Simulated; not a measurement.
Start from `B[Si@@H]1C[C@H]1F` and change one atom or group (the configuration at a centre changes too) to get `F[C@H]1C[Si@@H]1F`.

PBE0-D4/def2-TZVP geometries, multiplicity 1.

```json
{"property": "HOMO–LUMO gap (PBE/def2-TZVPP) / eV", "`B[Si@@H]1C[C@H]1F`": "2.55"}
{"property": "LUMO energy (PBE/def2-TZVPP) / eV", "`B[Si@@H]1C[C@H]1F`": "-3.36"}
{"property": "LUMO energy (B3LYP/def2-TZVPP) / eV", "`B[Si@@H]1C[C@H]1F`": "-2.73"}
{"property": "LUMO energy (PBE0/def2-TZVPP) / eV", "`B[Si@@H]1C[C@H]1F`": "-2.55"}
{"property": "size of the dipole moment (ωB97M-V/def2-TZVPP) / D", "`B[Si@@H]1C[C@H]1F`": "1.56"}
{"property": "HOMO energy (ωB97M-V/def2-TZVPP) / eV", "`B[Si@@H]1C[C@H]1F`": "-8.88"}
```

Question: What does the change do to each property? (Estimate.)

Answer: Computed: 
```csv
property,`F[C@H]1C[Si@@H]1F`,shift
HOMO–LUMO gap (PBE/def2-TZVPP) / eV,5.13,2.58
LUMO energy (PBE/def2-TZVPP) / eV,-0.92,2.44
LUMO energy (B3LYP/def2-TZVPP) / eV,-0.19,2.54
LUMO energy (PBE0/def2-TZVPP) / eV,0.03,2.58
size of the dipole moment (ωB97M-V/def2-TZVPP) / D,1.15,-0.41
HOMO energy (ωB97M-V/def2-TZVPP) / eV,-9.58,-0.70
```

With PBE0 the HOMO falls by 0.48 eV and the LUMO rises by 2.58 eV, so the gap widens by about 3.06 eV. PBE moves the HOMO by -0.14 eV and ωB97M-V by -0.70 eV. Dipoles are sizes alone; their direction can turn.

B3LYP here is the variant with VWN-RPA as its local correlation; programs differ in this.

Positive LUMOs are unbound, so they and the gaps depend on the basis.

Wall times of runs on species here (9 to 11 atoms): PBE0-D4/def2-TZVPP single point (2 runs), 2.7 to 4 s each on 2 to 4 threads; B97M-V/def2-TZVPP single point, 13 s on 2 threads; wB97M-V/def2-TZVPP single point (2 runs), 11 to 15 s each on 2 to 4 threads; PBE0-D4/def2-TZVP relaxation (2 runs), 36 s each on 2 to 4 threads; PBE0-D4/def2-TZVP vibrational analysis, 3 min on 2 threads. The processor was Arm Neoverse V1. The hosts were shared, so the times are rough. The program was a development build.
